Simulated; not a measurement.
All-electron atom: Fm55+ in [Ar] 3d10 4s2 4p5.5 4d9.5 (fractional occupations, a model configuration).

All-electron calculation, scalar-relativistic Kohn-Sham, RPBE, spin-polarised, spherical densities, finite nucleus; open shells are filled with parallel spins first (spin-orbit coupling, left out, can overturn this in heavy ions); Fermi nuclear charge, rms radius 5.89 fm (estimated from 0.836 A^(1/3) + 0.57 fm). Program: a radial shooting solver on a logarithmic mesh with Libxc functionals.

Energy parts (eV):
total: -883546.82
kinetic: 1092298.98
electron-nucleus: -2141144.23
Hartree: 177009.05
exchange-correlation: -11710.62

Orbitals (lengths in bohr, moments of r in powers of bohr; r(90%) holds 90 % of the orbital's charge):
[
 {"orbital": "1s up", "occ.": "1", "eigenvalue (eV)": "-145446.8", "r(90%)": "0.0224"},
 {"orbital": "1s down", "occ.": "1", "eigenvalue (eV)": "-145446.1", "r(90%)": "0.0224"},
 {"orbital": "2s up", "occ.": "1", "eigenvalue (eV)": "-30427.31", "r(90%)": "0.0790"},
 {"orbital": "2s down", "occ.": "1", "eigenvalue (eV)": "-30426.12", "r(90%)": "0.0790"},
 {"orbital": "2p up", "occ.": "3", "eigenvalue (eV)": "-25023.53", "r(90%)": "0.0789"},
 {"orbital": "2p down", "occ.": "3", "eigenvalue (eV)": "-25022.21", "r(90%)": "0.0789"},
 {"orbital": "3s up", "occ.": "1", "eigenvalue (eV)": "-9964.470", "r(90%)": "0.190"},
 {"orbital": "3s down", "occ.": "1", "eigenvalue (eV)": "-9963.552", "r(90%)": "0.190"},
 {"orbital": "3p up", "occ.": "3", "eigenvalue (eV)": "-8482.256", "r(90%)": "0.202"},
 {"orbital": "3p down", "occ.": "3", "eigenvalue (eV)": "-8481.258", "r(90%)": "0.202"},
 {"orbital": "3d up", "occ.": "5", "eigenvalue (eV)": "-7379.705", "r(90%)": "0.190"},
 {"orbital": "3d down", "occ.": "5", "eigenvalue (eV)": "-7378.483", "r(90%)": "0.190"},
 {"orbital": "4s up", "occ.": "1", "eigenvalue (eV)": "-4451.587", "r(90%)": "0.373"},
 {"orbital": "4s down", "occ.": "1", "eigenvalue (eV)": "-4448.084", "r(90%)": "0.373"},
 {"orbital": "4p up", "occ.": "3", "eigenvalue (eV)": "-3923.175", "r(90%)": "0.401"},
 {"orbital": "4p down", "occ.": "2.5", "eigenvalue (eV)": "-3919.725", "r(90%)": "0.401"},
 {"orbital": "4d up", "occ.": "5", "eigenvalue (eV)": "-3487.522", "r(90%)": "0.408"},
 {"orbital": "4d down", "occ.": "4.5", "eigenvalue (eV)": "-3484.163", "r(90%)": "0.408"}
]

The highest occupied level is 4d down at -3484.2 eV. Summed over all electrons, <r^2> = 1.866 bohr^2, which gives a Langevin (diamagnetic) susceptibility term of -1.48 x 10^-6 cm^3/mol. The spin density at the nucleus is -45.74 e/bohr^3 (1s -52.22, 2s -13.08, 3s 25.59, 4s -6.02). The density falls to 0.001 e/bohr^3 at r = 0.81 bohr. Spin moment in Bohr magnetons: 1. The electron density at the nucleus is 1.368e+07 e/bohr^3 (large components only).

Time and hardware: the calculation behind this took 0.19 s (wall time) on one thread (processor not recorded).
